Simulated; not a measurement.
`O/C(F)=N/[SiH3]` → `N=C(O)F` + `[SiH2]` at 500 K and 1 bar (silylene loss).

Calculated with an electronic-structure code (gas phase, PBE0-D4/def2-TZVP geometries, no zero-point term in ΔE). CCSD(T)/CBS adds triple-zeta CCSD(T) − MP2 to the extrapolated MP2 energy (def2 sets, frozen cores). This one scheme is used for every species. One conformer a species, not always the lowest.

```tsv
species	CCSD(T)/CBS energy (Eh)	H − E (kJ/mol)	S (J/(mol·K))
`O/C(F)=N/[SiH3]`	-559.20990	183.6	388.2
`N=C(O)F`	-268.91127	128.8	304.6
`[SiH2]`	-290.19011	48.0	226.5
```

H − E and S are ideal-gas, rigid-rotor, harmonic terms from PBE0-D4/def2-TZVP, for one conformer and one mirror image of each species. 1 Eh = 2625.50 kJ/mol, R = 8.31446 J/(mol·K).

Question: By hand: ΔE, ΔH, ΔS and ΔG.

Answer: ΔE = (-268.91127) + (-290.19011) − (-559.20990) = 0.10852 Eh = 284.9 kJ/mol. Δ(H − E) = 128.8 + 48.0 − 183.6 = -6.8, so ΔH = 278.1 kJ/mol. ΔS = 304.6 + 226.5 − 388.2 = 142.9 J/(mol·K). ΔG = 278.1 − 500 × (142.9)/1000 = 206.7 kJ/mol.

Question: By hand: the equilibrium constant, and the temperature at which ΔG would vanish if ΔH and ΔS stayed fixed.

Answer: log₁₀ K = −ΔG/(RT ln 10) = -21.6. ΔG = 0 at ΔH/ΔS = 1946 K.

The number of gas molecules changes by +1, which sets the sign of ΔS. A doubt of 5 kJ/mol in ΔE shifts log₁₀ K by 0.5 here. Other conformers and mirror images would add mixing entropy, several J/(mol·K) or more a flexible species. Modes under 60 cm⁻¹, often nearly free rotors, make the harmonic entropy too high. These are equilibria of isolated gas molecules and say nothing of rates. Largest T1 diagnostic: 0.014 (customary marks: 0.02 for closed shells, 0.045 for open ones).

Wall times of runs on species here (3 to 9 atoms): PBE0-D4/def2-TZVP relaxation (3 runs), 1.3 s to 2.5 min each; PBE0-D4/def2-TZVP vibrational analysis (3 runs), 0.9 s to 2.1 min each. They ran on 2 threads of AMD EPYC 7B13 or Arm Neoverse V2 (where recorded). Some hosts were shared, and the program was a development build.
